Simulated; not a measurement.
A set of 12 reactions (substitution), with CCSD(T)/CBS values in kJ/mol:

| reaction | ΔE |
| --- | --- |
| `C#CC[SiH2]C` + `SS` → `C[SiH2]CSS` + `C#C` | 19.4 |
| `C#CCC(=O)O` + CH₃OH → `COCC(=O)O` + `C#C` | 51.5 |
| `N=CB(F)S` + `NBO` → `N=COBN` + `FBS` | 21.0 |
| `C=C(F)F` + `N[SiH3]` → `C=C(F)N[SiH3]` + H–F | -40.8 |
| `COC[SeH]` + CH₃NH₂ → `CNC[SeH]` + CH₃OH | -3.8 |
| `NC[SiH2][GeH3]` + `[NH2][AlH2]` → `NC[NH][AlH2]` + `[SiH3][GeH3]` | 42.5 |
| `C[C@@H]1O[C@H]1C` + `S[SiH2]S` → `CS[SiH2]S` + `CC1CO1` | 24.9 |
| `[SiH3]CC[SiH2][SiH2][GaH2]` + H–F → `FCC[SiH3]` + `[SiH3][SiH2][GaH2]` | 95.7 |
| `C#CCCS` + `O[SiH2]S` → `SCO[SiH2]S` + `C#CC` | 46.8 |
| `C[CH2][Cd][OH]` + `O[SiH](F)[SiH3]` → `CO[SiH](F)[SiH3]` + `[CH3][Cd][OH]` | 37.2 |
| `NC(N)O` + NH₃ → `NC(N)N` + H₂O | 2.2 |
| `CCS[SiH3]` + `O[Si](O)(O)O` → `CCO[Si](O)(O)O` + `[SiH3]S` | 35.7 |

Computed with an electronic-structure code on PBE0-D4/def2-TZVP structures; ΔE is electronic, products minus reactants. CCSD(T)/CBS is the MP2 limit (def2-TZVPP, def2-QZVPP) plus CCSD(T) − MP2 in def2-TZVPP, frozen cores. This one scheme is used for every species. Functionals use def2-TZVPP. B3LYP here is the variant with VWN-RPA as its local correlation; programs differ in this. Elements past krypton have def2 core potentials. For Cd, Ga, Ge, Se outer-core shells are correlated without core-valence functions, which leaves a few kJ/mol of doubt a bond. Scalar relativity is left out up to krypton. One conformer a species, not always the lowest. Close contacts that the SMILES don't draw, and that count in the energies: H···Ga 2.03 Å in `[SiH3]CC[SiH2][SiH2][GaH2]`.

(1) Give the mean, mean absolute and largest difference (level minus CCSD(T)/CBS, kJ/mol) for: PBE-D4, r2SCAN-D4, PBE0-D4, B3LYP-D4, ωB97X-V, ωB97M-V, B2PLYP, PBE, r2SCAN, PBE0, B3LYP, CCSD(T)/def2-TZVPP, MP2/def2-QZVPP, HF/CBS(def2). (Best estimate.)

The largest T1 diagnostic in the set is 0.014, for `C#CCC(=O)O` (customary mark 0.02).

CCSD(T)/CBS is a level of theory with its own doubt, and the functionals carry their triple-zeta basis error, so these figures describe this set and don't rank the functionals.

Answers

(1) The program gave:
```json
{"level": "PBE-D4", "mean": "-0.7", "mean absolute": "5.0", "largest": "-10.4"}
{"level": "r2SCAN-D4", "mean": "-0.5", "mean absolute": "5.7", "largest": "-11.6"}
{"level": "PBE0-D4", "mean": "-0.2", "mean absolute": "4.0", "largest": "8.1"}
{"level": "B3LYP-D4", "mean": "-3.3", "mean absolute": "7.0", "largest": "-16.2"}
{"level": "ωB97X-V", "mean": "-3.1", "mean absolute": "7.3", "largest": "-22.2"}
{"level": "ωB97M-V", "mean": "-1.3", "mean absolute": "4.9", "largest": "-13.0"}
{"level": "B2PLYP", "mean": "-2.4", "mean absolute": "6.8", "largest": "-30.6"}
{"level": "PBE", "mean": "-1.1", "mean absolute": "7.8", "largest": "-26.7"}
{"level": "r2SCAN", "mean": "-0.6", "mean absolute": "6.4", "largest": "-17.8"}
{"level": "PBE0", "mean": "-0.5", "mean absolute": "6.5", "largest": "-22.9"}
{"level": "B3LYP", "mean": "-4.0", "mean absolute": "11.2", "largest": "-51.2"}
{"level": "CCSD(T)/def2-TZVPP", "mean": "-0.9", "mean absolute": "3.0", "largest": "-6.6"}
{"level": "MP2/def2-QZVPP", "mean": "2.2", "mean absolute": "4.3", "largest": "11.8"}
{"level": "HF/CBS(def2)", "mean": "-7.5", "mean absolute": "15.9", "largest": "-77.0"}
```

Wall-clock times of runs on species here (2 to 19 atoms): PBE-D4/def2-TZVPP single point (45 runs), 0.2 to 6 s each on 2 to 4 threads, plus one NVIDIA H100 GPU for 2 of the runs; B3LYP-D4/def2-TZVPP single point (45 runs), 0.25 to 12 s each on 2 to 4 threads, plus one NVIDIA H100 GPU for 2 of the runs; wB97X-V/def2-TZVPP single point (45 runs), 0.4 to 16 s each on 2 to 4 threads, plus one NVIDIA H100 GPU for 2 of the runs; MP2/def2-QZVPP single point (32 runs), 4.3 to 43 s each on 2 to 4 threads, plus one NVIDIA H100 GPU for 2 of the runs; PBE0-D4/def2-TZVP relaxation (45 runs), 0.76 s to 7.6 min each on 2 to 4 threads, plus one NVIDIA H100 GPU for 2 of the runs; PBE0-D4/def2-TZVP vibrational analysis (35 runs), 0.8 s to 6.6 min each on 2 to 4 threads. They ran on various AMD EPYC, Arm Neoverse and Intel Xeon processors (where recorded). Some hosts and some GPUs were shared, and the program was a development build.
